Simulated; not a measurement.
A set of 12 reactions (carbene extrusion), with CCSD(T)/CBS values in kJ/mol:

| reaction | ΔE |
| --- | --- |
| `CN[SiH](N)[SiH3]` → `[CH2]` (triplet) + `N[SiH](N)[SiH3]` | 394.2 |
| `C[N]1[AlH][CH]1[SiH3]` → `[CH2]` (triplet) + `[SiH3][CH]1[NH][AlH]1` | 415.1 |
| `NB(Cl)CF` → `[CH2]` (triplet) + `NB(F)Cl` | 243.0 |
| `C=[N][GaH][CH3]` → `C=[N][GaH2]` + `[CH2]` (triplet) | 473.8 |
| `[CH3][Al]([OH])[SH]` → `[CH2]` (triplet) + `[OH][AlH][SH]` | 485.0 |
| `C[NH2+][AlH3-]` → `[CH2]` (triplet) + `[NH3+][AlH3-]` | 406.2 |
| `BCN[SiH2]C` → `BN[SiH2]C` + `[CH2]` (triplet) | 254.0 |
| `NCOC[SiH3]` → `[CH2]` (triplet) + `NCO[SiH3]` | 284.6 |
| `CBCCO` → `[CH2]` (triplet) + `CBCO` | 446.7 |
| `CCCCC=O` → `CCCC=O` + `[CH2]` (triplet) | 433.5 |
| `C=CSC[SiH3]` → `C=CS[SiH3]` + `[CH2]` (triplet) | 372.3 |
| `CBCCO` → `[CH2]` (triplet) + `BCCO` | 486.9 |

Calculated with an electronic-structure code (gas phase, PBE0-D4/def2-TZVP geometries, no zero-point term in ΔE). CCSD(T)/CBS adds triple-zeta CCSD(T) − MP2 to the extrapolated MP2 energy (def2 sets, frozen cores). This one scheme is used for every species. DFT in def2-TZVPP. B3LYP here is the variant with VWN-RPA as its local correlation; programs differ in this. Triplets are unrestricted, without spin–orbit coupling. For Ga outer-core shells are correlated without core-valence functions, which leaves a few kJ/mol of doubt a bond. Scalar relativity is left out up to krypton. One conformer a species, not always the lowest.

Question: Give the mean, mean absolute and largest difference (level minus CCSD(T)/CBS, kJ/mol) for: PBE-D4, r2SCAN-D4, PBE0-D4, B2PLYP, PBE, r2SCAN, B3LYP, HF/def2-TZVPP, SCS-MP2/def2-TZVPP, CCSD/def2-TZVPP, HF/def2-QZVPP, MP2/def2-QZVPP, SCS-MP2/def2-QZVPP, CCSD/CBS(def2). (Best estimate.)

Answer: the program gave:
```tsv
level	mean	mean absolute	largest
PBE-D4	9.1	9.1	20.2
r2SCAN-D4	-22.0	22.0	-27.1
PBE0-D4	-0.8	3.1	-7.7
B2PLYP	-10.2	10.2	-12.5
PBE	2.5	4.6	13.7
r2SCAN	-23.9	23.9	-28.5
B3LYP	-16.6	16.6	-21.5
HF/def2-TZVPP	-150.1	150.1	-157.3
SCS-MP2/def2-TZVPP	0.8	2.1	5.2
CCSD/def2-TZVPP	-22.7	22.7	-24.8
HF/def2-QZVPP	-150.1	150.1	-158.2
MP2/def2-QZVPP	6.6	6.6	10.1
SCS-MP2/def2-QZVPP	8.5	8.5	11.5
CCSD/CBS(def2)	-11.5	11.5	-13.1
```

The largest T1 diagnostic in the set is 0.017, for `C=[N][GaH2]` (customary mark 0.02).

CCSD(T)/CBS is a level of theory with its own doubt, and the functionals carry their triple-zeta basis error, so these figures describe this set and don't rank the functionals.

Wall times of runs on species here (3 to 16 atoms): PBE-D4/def2-TZVPP single point (24 runs), 0.5 to 15 s each on 2 to 4 threads, plus one NVIDIA H100 GPU for 2 of the runs; r2SCAN-D4/def2-TZVPP single point (24 runs), 0.91 to 14 s each on 2 to 4 threads, plus one NVIDIA H100 GPU for 2 of the runs; PBE0-D4/def2-TZVP relaxation (24 runs), 2.4 s to 2.6 min each on 2 to 4 threads, plus one NVIDIA H100 GPU for 2 of the runs; PBE0-D4/def2-TZVP vibrational analysis (17 runs), 1.9 s to 4.5 min each on 2 to 4 threads. They ran on various AMD EPYC, Arm Neoverse and Intel Xeon processors (where recorded). Some hosts and some GPUs were shared, and the program was a development build.
